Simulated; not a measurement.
Program: an electronic-structure code.

A structure relaxed at PBE0-D4/def2-TZVP, charge 0, multiplicity 1:

Cartesian coordinates in Å:
```
F 0.8749 -0.1300 -1.7666
C -0.0156 0.2760 -0.8490
C -0.4632 -0.6871 0.2295
F -1.7433 -0.6812 0.5931
F 0.0503 -1.9089 0.2484
C 0.4278 0.4611 0.5863
F 1.6881 0.2016 0.9043
F -0.0533 1.4965 1.2698
H -0.7657 0.9721 -1.2159
```

Question: Give its formula and SMILES.

Answer: C3HF5, `FC1C(F)(F)C1(F)F`.

Question: Point group (tolerance 0.08 Å, 0.16 Å for H)?

Answer: Cs.

Question: Summarise the bond lengths by kind.

Answer: 5 × C–F 1.325 to 1.342 Å; 3 × C–C 1.497 to 1.514 Å; 1 × C–H 1.087 Å.

Wall-clock time of a run on this molecule: PBE0-D4/def2-TZVP vibrational analysis, 3.2 min. It ran on 4 threads of Arm Neoverse V1. Shared host; development build.
